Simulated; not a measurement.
Al4+, 9 electrons, occupied as [He] 2s1.5 2p5.5 (fractional occupations, a model configuration). Method: scalar-relativistic Kohn-Sham, SCAN, spin-polarised, spherical densities, finite nucleus; open shells are filled with parallel spins first; meta-GGA in the generalised Kohn-Sham scheme; Fermi nuclear charge, rms radius 3.061 fm; computed with a radial shooting solver on a logarithmic mesh with Libxc functionals.

Radial electron density D(r) = 4 pi r^2 rho(r):

```
   r/bohr * D(r) (the largest magnitude, 14.4, reaches the edge; | marks zero)
  0.01153 |      *
  0.01408 |        *
   0.0172 |            *
    0.021 |                *
  0.02565 |                      *
  0.03133 |                            *
  0.03827 |                                   *
  0.04674 |                                           *
  0.05709 |                                                 *
  0.06973 |                                                     *
  0.08517 |                                                      *
    0.104 |                                                   *
   0.1271 |                                             *
   0.1552 |                                      *
   0.1895 |                                 *
   0.2315 |                               *
   0.2828 |                                   *
   0.3454 |                                        *
   0.4218 |                                           *
   0.5152 |                                         *
   0.6293 |                                 *
   0.7686 |                      *
   0.9388 |           *
    1.147 |    *
    1.401 | *
    1.711 *
    2.089 *
```

D(r) has 2 maxima, at r = 0.0812, 0.436 bohr, and minima at 0.219 bohr, inside which lie 2.22 electrons.

Time and hardware: the run behind this took 0.15 s of wall time on one thread of Arm Neoverse N1. The host was shared, so the time is rough.
